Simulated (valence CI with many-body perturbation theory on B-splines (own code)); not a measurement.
The numbers below are computed, except where a source is named.
Ladder of approximations for Ts⁶⁶⁺

Method: valence CI with perturbative core correlation (CI+MBPT): five valence electrons over a frozen Dirac-Fock core [Kr] 4d10, a basis of 7 s, 7 p, 7 d, 7 f, 4 g, 2 h functions for each j, with the one-electron correlation potential Σ1 (screened to all orders), the two-electron term Σ2, the three-electron term Σ3, Breit, model QED; selected single and double excitations, second order for the rest (own B-spline code, finite nucleus).

No measured spectrum was set against this ion. As an estimate, large intervals hold to a few tenths of a per cent, small ones and those within an open d or f shell to about a per cent. Among the levels kept, up to 430 cm⁻¹ of a level comes from second order outside the variational space, and about a tenth of that is noise between levels of different J, which matters for small intervals. Only levels of the ground parity were solved; by the run's estimate the other parity begins above the list, which can be wrong where configurations are misplaced. The start configuration was taken from a lighter ion of the sequence.

Each rung adds one term. CI alone is the Dirac-Coulomb CI over the frozen core; QED comes last and gives the full result, which names the levels. Energies are above (4f5/2^5) J=5/2 on the same rung, in eV.

Levels are named by their leading jj configuration (3d3/2^4 stands for four electrons in 3d with j = 3/2), which in mixed levels can hold well under half, so a name can repeat and another be missing. Letters in brackets count levels of one name in rising energy.

```tsv
Level	CI alone	+ Σ1	+ Σ2	+ Σ3	+ Breit	Full
(4f5/2^4 4f7/2) J=7/2 [a]	49.48	49.75	50.44	50.50	49.01	49.20
(4f5/2^4 4f7/2) J=5/2 [a]	51.31	51.58	52.17	52.21	50.87	51.06
(4f5/2^4 4f7/2) J=3/2 [a]	52.39	52.67	53.29	53.34	52.03	52.22
(4f5/2^4 4f7/2) J=1/2	55.57	55.85	56.45	56.44	55.00	55.19
(4f5/2^4 4f7/2) J=15/2	57.51	57.79	58.51	58.47	55.03	55.22
(4f5/2^4 4f7/2) J=9/2 [a]	58.67	58.95	59.48	59.52	57.31	57.51
(4f5/2^4 4f7/2) J=11/2 [a]	60.64	60.93	61.38	61.44	58.94	59.13
(4f5/2^4 4f7/2) J=13/2	62.12	62.41	62.83	62.83	59.83	60.02
(4f5/2^4 4f7/2) J=7/2 [b]	64.61	64.90	65.15	65.21	63.28	63.48
(4f5/2^4 4f7/2) J=9/2 [b]	68.45	68.74	68.79	68.85	66.72	66.92
(4f5/2^4 4f7/2) J=5/2 [b]	70.02	70.31	70.19	70.39	68.94	69.13
(4f5/2^4 4f7/2) J=11/2 [b]	73.09	73.38	73.26	73.43	71.09	71.29
(4f5/2^4 4f7/2) J=3/2 [b]	73.02	73.31	72.96	73.29	71.85	72.05
(4f5/2^4 4f7/2) J=7/2 [c]	88.82	89.13	88.46	88.68	87.26	87.47
(4f5/2^3 4f7/2^2) J=9/2 [a]	103.15	103.69	104.97	105.05	102.02	102.40
(4f5/2^3 4f7/2^2) J=5/2 [a]	105.05	105.60	106.82	106.85	104.17	104.55
(4f5/2^3 4f7/2^2) J=7/2 [a]	106.04	106.58	107.69	107.77	104.97	105.34
(4f5/2^3 4f7/2^2) J=15/2 [a]	107.67	108.22	109.60	109.62	104.99	105.37
(4f5/2^3 4f7/2^2) J=3/2 [a]	106.96	107.51	108.77	108.82	106.09	106.47
(4f5/2^3 4f7/2^2) J=1/2	107.00	107.55	108.76	108.79	106.24	106.62
(4f5/2^3 4f7/2^2) J=11/2 [a]	108.15	108.70	109.93	109.99	106.30	106.68
(4f5/2^3 4f7/2^2) J=17/2 [a]	110.45	111.00	112.34	112.37	107.13	107.51
(4f5/2^3 4f7/2^2) J=13/2 [a]	109.63	110.18	111.38	111.42	107.27	107.65
(4f5/2^3 4f7/2^2) J=5/2 [b]	110.02	110.57	111.53	111.61	108.92	109.30
(4f5/2^3 4f7/2^2) J=7/2 [b]	112.45	113.01	114.12	114.19	110.84	111.22
(4f5/2^3 4f7/2^2) J=9/2 [b]	112.92	113.47	114.43	114.52	111.09	111.47
(4f5/2^3 4f7/2^2) J=21/2	116.48	117.03	118.28	118.33	111.57	111.95
(4f5/2^3 4f7/2^2) J=15/2 [b]	115.09	115.65	116.75	116.76	111.93	112.31
(4f5/2^3 4f7/2^2) J=19/2	116.32	116.88	118.09	118.12	111.98	112.36
(4f5/2^3 4f7/2^2) J=3/2 [b]	113.63	114.18	115.08	115.14	112.39	112.77
(4f5/2^3 4f7/2^2) J=17/2 [b]	116.79	117.35	118.58	118.53	112.88	113.27
```

(1) How does the ionisation energy move along the ladder, and which term matters most?

Results:

(1) CI alone 4544.7, + Σ1 4548.6, + Σ2 4564.4, + Σ3 4564.5, + Breit 4560.9, + QED 4561.3 eV. The largest step is Σ2, 15.8 eV.

Time and hardware: the run behind this took 6.6 min of wall time on one thread of Arm Neoverse V2. The host was shared with other jobs.
